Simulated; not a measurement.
Reactions of C3H7FOSi (`C=C(F)O[SiH2]C`).

Program: an electronic-structure code. Geometries: PBE0-D4/def2-TZVP. ΔE: electronic, gas phase. CCSD(T)/CBS adds triple-zeta CCSD(T) − MP2 to the extrapolated MP2 energy (def2 sets, frozen cores). This one scheme is used for every species. DFT in def2-TZVPP. B3LYP here is the variant with VWN-RPA as its local correlation; programs differ in this. Elements past krypton have def2 core potentials. For Br, Se, Sn outer-core shells are correlated without core-valence functions, which leaves a few kJ/mol of doubt a bond. Scalar relativity is left out up to krypton. One conformer a species, not always the lowest.

```
                                                                        reaction  CCSD/CBS(def2) (kJ/mol)  r2SCAN-D4 (kJ/mol)  B3LYP-D4 (kJ/mol)  ωB97X-V (kJ/mol)
                              `C=C(F)O[SiH2]C` + CH₃SH → `C=C(F)SC` + `C[SiH2]O`                       -8                  -5                 -3                -1
`C=C(F)O[SiH2]C` + `[OH][Al]([OH])[Br]` → `C[O][Al]([OH])[Br]` + `C=C(F)O[SiH3]`                      111                 113                104               105
           `C=C(F)O[SiH2]C` + `S[SiH](Cl)Cl` → `C[SiH2]S[SiH](Cl)Cl` + `C=C(O)F`                       26                  20                 23                23
      `C=C(F)O[SiH2]C` + `C[O][SnH2][SeH]` → `C[O][SnH2][Se]C` + `C=C(F)O[SiH3]`                       60                  65                 59                61
              `C=C(F)O[SiH2]C` + `[NH2][AlH2]` → `C[SiH2][NH][AlH2]` + `C=C(O)F`                       39                  39                 41                39
                     `C=C(F)O[SiH2]C` + `O[SiH3]` → `C=C(F)O[SiH3]` + `C[SiH2]O`                        3                   4                  4                 4
                    `C=C(F)O[SiH2]C` + `O=C[SeH]` → `C[SiH2][Se]C=O` + `C=C(O)F`                       31                  28                 35                34
                       `C=C(F)O[SiH2]C` + `NB(O)F` → `C[SiH2]OB(N)F` + `C=C(O)F`                      -12                 -11                -11               -11
                             `C=C(F)O[SiH2]C` + `OCO` → `C[SiH2]OCO` + `C=C(O)F`                        5                   4                  5                 4
```

(1) Give the CCSD(T)/CBS values in the same order. (Best estimate.)

Largest T1 diagnostic: 0.015, for `O=C[SeH]`.

Results:

(1) The program gave: -12, 112, 21, 59, 38, 4, 28, -11, 5 kJ/mol.

Wall times of runs on species here (5 to 13 atoms): PBE0-D4/def2-TZVPP single point (21 runs), 0.35 to 8 s each on 2 to 4 threads, plus one NVIDIA H100 GPU for 4 of the runs; r2SCAN-D4/def2-TZVPP single point (21 runs), 0.65 to 9 s each on 2 to 4 threads, plus one NVIDIA H100 GPU for 4 of the runs; PBE0-D4/def2-TZVP relaxation (21 runs), 2.7 s to 1.7 min each on 2 to 4 threads, plus one NVIDIA H100 GPU for 4 of the runs; PBE0-D4/def2-TZVP vibrational analysis (12 runs), 7.5 s to 7.6 min each on 2 to 4 threads. They ran on various AMD EPYC, Arm Neoverse and Intel Xeon processors (where recorded). Some hosts and some GPUs were shared, and the program was a development build.
